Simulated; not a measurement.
Reactions of Cl$_{2}$H$_{5}$NO$_{2}$Si$_{2}$ (`O[SiH](Cl)N[SiH](O)Cl`).

Calculated with an electronic-structure code (gas phase, PBE0-D4/def2-TZVP geometries, no zero-point term in ΔE). CCSD(T)/CBS is the MP2 limit (def2-TZVPP, def2-QZVPP) plus CCSD(T) − MP2 in def2-TZVPP, frozen cores. This one scheme is used for every species. Functionals use def2-TZVPP. Each species was taken in one conformer, which may not be the lowest.

```tsv
reaction	PBE0-D4 (kcal/mol)	MP2/CBS(def2) (kcal/mol)	ωB97X-V (kcal/mol)	r2SCAN-D4 (kcal/mol)	CCSD(T)/CBS(def2) (kcal/mol)
`O[Si@@H](Cl)N[Si@@H](O)Cl` + CH₃OH → `CO[SiH](O)Cl` + `N[SiH](O)Cl`	-8.1	-9.1	-9.3	-9.3	-9.0
`O[Si@@H](Cl)N[Si@@H](O)Cl` + HCl → `O[SiH](Cl)Cl` + `N[SiH](O)Cl`	-6.4	-6.5	-6.2	-6.5	-5.7
`O[Si@@H](Cl)N[Si@@H](O)Cl` + H₂S → `O[SiH](S)Cl` + `N[SiH](O)Cl`	2.7	3.3	4.0	3.2	4.1
`O[Si@@H](Cl)N[Si@@H](O)Cl` + `O[SiH](O)O` → `O[SiH](O)O[SiH](O)Cl` + `N[SiH](O)Cl`	-12.5	-13.2	-13.3	-13.3	-13.4
```

Largest T1 diagnostic: 0.011, for `O[SiH](O)O[SiH](O)Cl`.

Wall-clock times of runs on species here: PBE0-D4/def2-TZVP vibrational analysis (6 runs), 1.5 s to 2.2 min each. They ran on 2 threads of Arm Neoverse V1 (where recorded). Some shared hosts; development build.
